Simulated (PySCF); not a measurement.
## Core-level binding energies of `CSBBr`

Species: CH4BBrS.
SMILES with atom numbers: `[CH3:1][S:2][BH:3][Br:4]`

Cartesian coordinates in Å at the PBE0-D3(BJ)/def2-SVP level; atoms count from 1:
```
atom  x, y, z in Å
C1    -0.863    0.747    0.660
S2     0.193   -0.300   -0.378
B3     1.789   -0.280    0.377
Br4    2.212    0.686    1.972
H5    -1.858    0.755    0.197
H6    -0.932    0.338    1.677
H7    -0.468    1.770    0.705
H8     2.652   -0.922   -0.159
```

Method: delta-SCF UKS SCAN, pcX-2 on the ionised atom, pcseg-1 elsewhere, spin-free X2C in PySCF. Each binding energy is the total energy of the core-ionised species, with the hole localised on one atom, minus that of the ground state; both are solved self-consistently, so orbital relaxation is included.

Problem. List the computed XPS lines with their assignment.

Solution. 
| atom(s) | bonded to | level | binding energy (eV) | count |
| --- | --- | --- | --- | --- |
| B3 | Br, S and H | B 1s | 196.83 | 1 |
| C1 | S and 3 H | C 1s | 291.65 | 1 |
| S2 | C and B | S 1s | 2477.45 | 1 |

Problem. Express the binding energy of B 1s of B3 in atomic units and per mole.

Solution. 196.83 eV = 7.2334 Eh = 18991 kJ/mol.

Not every level is listed. The unrestricted hole states depart most from a pure doublet (⟨S²⟩ = 0.75; over 0.85 named) for B 1s of B3 (0.88), which makes this value less certain. No level of bromine is listed. One conformer (not necessarily the lowest) at the PBE0-D3(BJ)/def2-SVP geometry, without solvent, vibrations or thermal averaging.

The PySCF run behind this (8 atoms in its input) took 18 s on one thread (processor not recorded).
